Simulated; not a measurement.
Reaction (cleavage of the Si–Al bond): `[CH3][AlH][SiH2]C` + `CCO` → `CCO[SiH2]C` + `[CH3][AlH2]`

Computed with an electronic-structure code on PBE0-D4/def2-TZVP structures; ΔE is electronic, products minus reactants. CCSD(T)/CBS adds triple-zeta CCSD(T) − MP2 to the extrapolated MP2 energy (def2 sets, frozen cores). This one scheme is used for every species. DFT in def2-TZVPP. Each species was taken in one conformer, which may not be the lowest.

| level | ΔE (eV) |
| --- | --- |
| r2SCAN | -0.94 |
| HF/def2-TZVPP | -1.20 |
| HF/def2-QZVPP | -1.22 |
| MP2/CBS(def2) | -1.08 |

What does CCSD(T)/CBS give? (An estimate is asked.)

Computed: -0.99 eV. The listed levels differ from it by 0.05, -0.21, -0.23, -0.09 eV.

Largest T1 diagnostic among the species: 0.011.

From PBE to PBE0 (25 % exact exchange), in def2-TZVPP and without D4, ΔE moves by −0.07 eV. The D4 term adds −0.03 eV with B3LYP and −0.02 eV with PBE0; it sums over pairs of atoms, weighted by their polarisabilities, and B3LYP, whose exchange is more repulsive, gets the larger term.

B3LYP here is the variant with VWN-RPA as its local correlation; programs differ in this.

CCSD(T)/CBS has its own doubt, a few kJ/mol and more with outer-core shells, so smaller differences from it don't rank the levels.

Wall-clock times of runs on species here (7 to 15 atoms): PBE0-D4/def2-TZVPP single point (4 runs), 1.2 to 6.5 s each on 2 to 4 threads, plus one NVIDIA H100 GPU for one of the runs; CCSD(T)/def2-QZVPP single point, 6.2 min on 2 threads. They ran on AMD EPYC 7R13 or Arm Neoverse V1 (where recorded). Some hosts and some GPUs were shared, so the times are rough. The program was a development build.
